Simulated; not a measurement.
The numbers below are computed, except where a source is named.
All-electron atom: As5+ in [Ar] 3d10.

Code: a radial shooting solver on a logarithmic mesh with Libxc functionals. Model: scalar-relativistic Kohn-Sham, PBE, spin-unpolarised, spherical densities, finite nucleus; Fermi nuclear charge, rms radius 4.0968 fm.

Energy parts (hartree):
| part | energy |
|---|---|
| total | -2254.58381 |
| kinetic | 2298.12479 |
| electron-nucleus | -5364.35080 |
| Hartree | 893.56475 |
| exchange-correlation | -81.92254 |

Orbitals (lengths in bohr, moments of r in powers of bohr; r(max) is where P^2 peaks; r(90%) holds 90 % of the orbital's charge):
1s: occ. 2; eigenvalue (hartree) -433.2185; <r> 0.04550; <1/r> 33.47; r(90%) 0.0813; r(max) 0.02973
2s: occ. 2; eigenvalue (hartree) -57.12273; <r> 0.2027; <1/r> 7.370; r(90%) 0.314; r(max) 0.1700
2p: occ. 6; eigenvalue (hartree) -50.39977; <r> 0.1772; <1/r> 7.222; r(90%) 0.289; r(max) 0.1363
3s: occ. 2; eigenvalue (hartree) -9.46002; <r> 0.5972; <1/r> 2.388; r(90%) 0.891; r(max) 0.5215
3p: occ. 6; eigenvalue (hartree) -7.37642; <r> 0.6148; <1/r> 2.237; r(90%) 0.942; r(max) 0.5207
3d: occ. 10; eigenvalue (hartree) -3.94055; <r> 0.6607; <1/r> 1.935; r(90%) 1.10; r(max) 0.4757
4s: occ. 0; eigenvalue (hartree) -2.57498; <r> 1.610; <1/r> 0.8273; r(90%) 2.32; r(max) 1.459
4p: occ. 0; eigenvalue (hartree) -2.08431; <r> 1.790; <1/r> 0.7369; r(90%) 2.60; r(max) 1.616

The highest occupied level is 3d at -107.23 eV. Summed over all electrons, <r^2> = 9.246 bohr^2, which gives a Langevin (diamagnetic) susceptibility term of -7.32 x 10^-6 cm^3/mol.

Timing: the calculation behind this took 3.1 s of wall time on one thread (processor not recorded).
